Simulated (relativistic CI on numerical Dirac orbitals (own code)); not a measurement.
## Fl54+: sensitivity of the levels to the model

Base calculation: Dirac-Coulomb-Breit CI, KLI orbitals optimised for each configuration, model QED, unscaled Slater integrals.

Configurations in the expansion (outside the closed core [Kr]): 4d10.4f14, 4d10.4f13.5s, 4d10.4f12.5s2, 4d10.4f13.5p, 4d10.4f12.5s.5p, 4d9.4f14.5s, 4d9.4f13.5s2, 4d10.4f13.5d, 4d10.4f12.5s.5d, 4d10.4f12.5p2, 4d9.4f13.5s.5p, 4d9.4f14.5p, 4d10.4f13.5f, 4d10.4f12.5p.5d, 4d8.4f14.5s2, 4d10.4f13.6s. Levels of other configurations are missing.

Variants: (1) QED terms removed; (2) configuration mixing switched off. Shifts of the energy above 4d10.4f14 1S_0, in eV, for the lowest level and the first level of each name with at least 55 % of one term (blank where a level changes its place among those of its configuration and J or its character, or is not in the variant):

| Level | Base | Δ(1) | Δ(2) |
| --- | --- | --- | --- |
| 4d10.4f14 1S_0 | 0.000 | 0.000 | 0.000 |
| 4d10.4f13.5s 3F°_4 | 423.788 | -2.879 | +0.114 |
| 4d10.4f13.5s 3F°_2 | 465.651 | -3.013 | +0.203 |
| 4d10.4f13.5p 3D_3 | 542.264 | -0.924 | +0.235 |
| 4d10.4f13.5p 3G_3 | 584.309 | -1.056 | -0.075 |
| 4d10.4f12.5s2 3H_6 | 859.917 | -5.830 | +1.549 |
| 4d10.4f12.5s2 3F_4 | 862.084 | -5.828 | +1.698 |
| 4d10.4f13.5p 3G_5 | 863.396 | -0.840 | -0.078 |
| 4d10.4f13.5p 3F_4 | 868.074 | -0.840 | -0.089 |
| 4d10.4f12.5s2 3H_5 | 900.779 | -5.963 | +1.542 |
| 4d10.4f13.5p 3D_1 | 902.693 | -0.981 | +0.743 |
| 4d10.4f12.5s2 3F_3 | 904.405 | -5.963 | +1.705 |
| 4d10.4f12.5s2 3P_2 | 911.897 | -5.963 | +1.946 |
| 4d10.4f12.5s2 1I_6 | 913.294 | -5.962 | +1.630 |

At this charge energies of transitions that change n are usually good to better than 1 %, and those within a shell (Δn = 0) to a few per cent.

Ionisation energy from the two ground configurations alone: base 3251.44 eV.

LS names give the leading component of a level, which can be under half, so a name can repeat, a term be missing and a line seem to break the LS rules.

Time and hardware: 3 timed runs behind this needed 1.9 to 2.6 s of wall time each, on one thread (processor not recorded).
